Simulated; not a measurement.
All-electron atom: the francium ion Fr71+ in [Ne] 3s2 3p4. Calculated with a radial shooting solver on a logarithmic mesh with Libxc functionals: non-relativistic Kohn-Sham, TPSS, spin-polarised, spherical densities, point nucleus; open shells are filled with parallel spins first (spin-orbit coupling, left out, can overturn this in heavy ions); meta-GGA in the generalised Kohn-Sham scheme; relativity is left out, which matters for an element this heavy. Some entries of the table are withheld. Estimate them.

orbital,occ.,eigenvalue (Ry),<r> (bohr)
1s up,1,-7019.488,0.01738
1s down,1,-7018.865,0.01738
2s up,1,(1),0.07209
2s down,1,(2),0.07207
2p up,3,-1517.268,(3)
2p down,3,-1516.670,(4)
3s up,1,-641.3081,0.1689
3s down,1,-639.3890,0.1691
3p up,3,-627.9827,0.1591
3p down,1,-626.0215,0.1592

Answer. 
(1) 2s up eigenvalue (Ry): -1551.231
(2) 2s down eigenvalue (Ry): -1550.913
(3) 2p up <r> (bohr): 0.06081
(4) 2p down <r> (bohr): 0.06081

Timing: the calculation behind this took 0.08 s of wall time on one thread (processor not recorded).
